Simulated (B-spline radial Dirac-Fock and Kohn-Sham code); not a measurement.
## Fm⁶⁺: photoemission with 775 eV photons

System: the Fm⁶⁺ ion in the configuration [Rn] 5f8.

Model: independent-particle photoionisation in a Dirac-Hartree-Slater potential with a Latter tail, all multipoles, thresholds from Dirac-Fock ΔSCF. Program: a radial finite-basis atomic code. The asymmetry parameter β is from the dipole term alone. Kinetic energies are from the vacuum level. Open shells are spread statistically over j, without multiplet splitting.

```tsv
subshell	electrons	binding (eV)	kinetic (eV)	σ (kb)	β
N6 (4f5/2)	6	692.3	82.72	1560	0.58
N7 (4f7/2)	8	674.4	100.6	2140	0.47
O1 (5s)	2	556.8	218.2	25.6	0.72
O2 (5p1/2)	2	472.5	302.5	17.7	-0.03
O3 (5p3/2)	4	376.1	398.9	98.7	0.40
O4 (5d3/2)	4	249.7	525.3	85.9	0.07
O5 (5d5/2)	6	235.1	539.9	143	0.62
O6 (5f5/2)	3.43	96.95	678.1	98.9	0.69
O7 (5f7/2)	4.57	94.55	680.4	130	0.74
P1 (6s)	2	150.8	624.2	7.65	1.08
P2 (6p1/2)	2	120.7	654.3	4.76	0.38
P3 (6p3/2)	4	100.7	674.3	22.4	0.73
```

Branching ratios of the spin-orbit partners (statistical value in brackets): 4f 1.37 (1.33), 5p 5.59 (2.00), 5d 1.66 (1.50), 5f 1.31 (1.33), 6p 4.71 (2.00).

Values without a named source are computed, but for edge energies of neutral atoms, which are taken from tables.
